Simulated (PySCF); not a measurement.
# Peak assignment

Cartesian coordinates in Å; atom numbers follow the order of the lines, from 1:
```xyz
26

C    -2.353   -1.840    0.254
N    -0.929   -1.618    0.241
Si   -0.227   -0.235   -0.502
N     1.476   -0.499   -0.402
C     2.113   -1.619   -1.045
C     2.380    0.608   -0.233
N    -0.783    1.121    0.393
C    -0.821    2.450   -0.151
C    -0.916    1.103    1.826
H    -2.846   -0.878    0.361
H    -2.629   -2.475    1.098
H    -2.717   -2.312   -0.667
H    -0.414   -2.483    0.208
H    -0.695    0.035   -1.878
H     2.951   -1.976   -0.437
H     2.503   -1.350   -2.035
H     1.400   -2.429   -1.169
H     3.242    0.300    0.367
H     1.869    1.416    0.280
H     2.753    0.986   -1.194
H     0.002    3.072    0.228
H    -0.749    2.407   -1.234
H    -1.762    2.942    0.121
H    -0.883    0.076    2.176
H    -0.112    1.669    2.314
H    -1.872    1.552    2.121
```

How the numbers were obtained: geometry: GFN2-xTB, NMR shieldings at PBE0/pcSseg-1/GIAO, in PySCF 2.14 (non-relativistic, fast rotation and ring inversion assumed for equivalent nuclei, in vacuum, single conformer).

Shifts are taken against calculated references (same method and geometry level): 13C, 1H vs TMS.

Task: Assign these signals to the numbered atoms. 13C{1H} NMR (computed): δ 38.6 (CH3), 29.2 (CH3).

Result: 
| δ (ppm) | atoms | environment | reason |
| --- | --- | --- | --- |
| 38.6 | C5/C6/C8/C9 | methyl carbon bonded to N | pulled downfield by the heteroatom |
| 29.2 | C1 | methyl carbon bonded to N | – |

Task: Assign these signals to the numbered atoms. 1H NMR (400 MHz, computed): δ 4.86 (s, 1H), 2.67 (s, 3H), 2.55 (s, 12H), -0.04 (br s, 1H).

Result: 
4.86 → H14, hydrogen on a silicon bonded to 3 N
2.67 → H10/H11/H12, hydrogen on a methyl carbon bonded to N: its carbon carries N, an electronegative neighbour
2.55 → H15/H16/H17/H18/H19/H20/H21/H22/H23/H24/H25/H26, hydrogen on a methyl carbon bonded to N
-0.04 → H13, hydrogen on a nitrogen bonded to C, Si: exchangeable, gas-phase position

H10/H11/H12 and H15/H16/H17/H18/H19/H20/H21/H22/H23/H24/H25/H26 lie closer than the usual error of such a calculation, so a measured spectrum could show them in the other order.

The OH or NH signal is concentration- and solvent-dependent in practice; the value given is the gas-phase one. Shifts are as computed. Against solution values, carbons near 30 ppm lie about +3 ppm off and those near 130 ppm about +5 ppm. Of 1211 compounds with measured shifts, 218 miss one by over three times the rms of a fit or turn the order of signals round; such compounds aren't used in these exercises. No couplings were computed; multiplicities are counted from neighbouring protons, with m where these are inequivalent, close in shift, in a saturated or five-membered ring or joined by F or P, and br s for small geminal =CH2 splittings.

The PBE0/pcSseg-1 NMR shielding run behind this (26 atoms in its input) needed 60 s (wall time) on one thread of Arm Neoverse V2, with a peak memory of 1.2 GiB. The host was shared with other jobs, which can slow a run.
